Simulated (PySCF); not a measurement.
Species: C7H11FO2.
SMILES with atom numbers: `[CH3:1][O:2][C@@H:3]1[CH2:4][C@H:5]([F:6])[CH2:7][C@@H:8]2[O:9][C@H:10]12` (hydrogens: H11, H12, H13 on C1; H14 on C3; H15, H16 on C4; H17 on C5; H18, H19 on C7; H20 on C8; H21 on C10)

Theory: PBE0-D3(BJ)/def2-SVP geometry optimisation, gas phase (PySCF).

**Question.** What internal coordinates does the optimisation give?

**Answer.** 
| bond | length (Å) |
| --- | --- |
| C1–O2 | 1.394 |
| O2–C3 | 1.402 |
| C3–C4 | 1.518 |
| C4–C5 | 1.513 |
| C5–F6 | 1.378 |
| C5–C7 | 1.519 |
| C7–C8 | 1.511 |
| C8–O9 | 1.413 |
| O9–C10 | 1.409 |
| C3–C10 | 1.513 |
| C8–C10 | 1.472 |
| C1–H11, C1–H13 | 1.103 |
| C1–H12 | 1.109 |
| C3–H14 | 1.114 |
| C4–H15 | 1.101 |
| C4–H16 | 1.099 |
| C5–H17 | 1.107 |
| C7–H18 | 1.100 |
| C7–H19 | 1.102 |
| C8–H20 | 1.098 |
| C10–H21 | 1.099 |

Bonds in one row agree within 0.01 Å and their mean is given. A selection of angles:
| angle | degrees |
| --- | --- |
| C1–O2–C3 | 115.5 |
| O2–C3–C4 | 107.6 |
| O2–C3–C10 | 112.9 |
| C4–C3–C10 | 110.8 |
| C3–C4–C5 | 110.7 |
| C4–C5–F6 | 109.9 |
| C4–C5–C7 | 112.3 |
| F6–C5–C7 | 109.1 |
| C5–C7–C8 | 112.7 |
| C7–C8–O9 | 116.1 |
| C7–C8–C10 | 121.9 |
| O9–C8–C10 | 58.4 |
| C8–O9–C10 | 62.9 |
| C3–C10–O9 | 116.3 |
| C3–C10–C8 | 120.4 |
| C8–C10–O9 | 58.7 |

Dihedral angles: C1–O2–C3–C4 -165° (antiperiplanar); O2–C3–C4–C5 -177° (antiperiplanar); C3–C4–C5–F6 -173° (antiperiplanar); C4–C5–C7–C8 -41° (synclinal); C5–C7–C8–O9 78° (synclinal); C7–C8–O9–C10 -113° (anticlinal); C8–O9–C10–C3 111° (anticlinal); O2–C3–C10–O9 76° (synclinal); C7–C8–C10–O9 103° (anticlinal).

The 3-membered ring C8–O9–C10 has internal angles of 58.4° to 62.9°. Of the pairs four or more bonds apart, O9···H15 is among the closest relative to their van der Waals radii: 2.63 Å, 97 % of the sum of Bondi's values. The C–C distances run from 1.472 Å (C8–C10, drawn single) to 1.519 Å (C5–C7, drawn single), a spread of 0.047 Å. The 6-membered ring C3–C4–C5–C7–C8–C10 has internal angles of 110.7° to 121.9°; it is puckered, 0.21 Å rms from its mean plane, widest ring torsion 65°. O9 (epoxide oxygen) is bent (angle 62.9°).

Point group: C1 (no symmetry element, even within 0.4 Å). No frequency check. The numbers are those of one conformer.

The PBE0-D3(BJ)/def2-SVP geometry optimisation behind this (21 atoms in its input) took 3.4 min of wall time on one thread (processor not recorded).
